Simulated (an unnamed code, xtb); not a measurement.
Ranking isomers of C4H5FOSi

5 gas-phase structures of C4H5FOSi, from a drawn sample of its isomers (lower ones may exist). Each was relaxed with GFN2-xTB:

A. `OC1=C[Si@@H](F)C=C1`, a singlet
B. `O[Si]1(F)C=CC=C1`, a singlet
C. `O[Si@@H]1C=CC=C1F`, a singlet
D. `O[Si@@H]1C=CC(F)=C1`, a singlet
E. `OC1=CC=C[Si@@H]1F`, a singlet

Problem. Which do you expect lowest at r2SCAN-D4/def2-SVP, and how would the others follow?

Solution. Calculated order at r2SCAN-D4/def2-SVP: B (0.0), A (28.8), E (34.7), D (41.8), C (49.5) kcal/mol.

Energies above the lowest of each column, in kcal/mol; the last columns are at PBE-D3(BJ)/def2-SVP geometries and were run for some of them only (a dash: not run or not comparable):

```csv
structure,GFN2-xTB,HF/STO-3G,r2SCAN-D4/def2-SVP,PBE-D3(BJ)/def2-SVP,CCSD(T)/def2-SVP + ΔMP2/def2-TZVPP
B,0.0,0.0,0.0,0.0,0.0
A,20.4,12.9,28.8,26.3,36.9
E,23.2,17.2,34.7,31.2,43.9
D,29.7,13.9,41.8,–,–
C,32.5,17.0,49.5,–,–
```

Every level run on B puts it lowest or level with the lowest. Flexible structures stand in one conformer each, not always the lowest. Frequencies (GFN2-xTB) were run for A, B, E alone. The ΔMP2 step shifts differences by up to 5.7 kcal/mol, which makes them less sure. ΔMP2 is the change of the MP2 energy from the smaller to the larger basis.

Over these structures GFN2-xTB departs from r2SCAN-D4/def2-SVP by 4.5 kcal/mol on average once a common shift is removed. The r2SCAN-D4/def2-SVP energy: about 5.7 s on a shared host. (unnamed code, xtb 6.7.1.)

Hardware used for the timed runs behind this: 2 threads of AMD EPYC (Zen 3). The machines were shared, and the unnamed code was a development build.
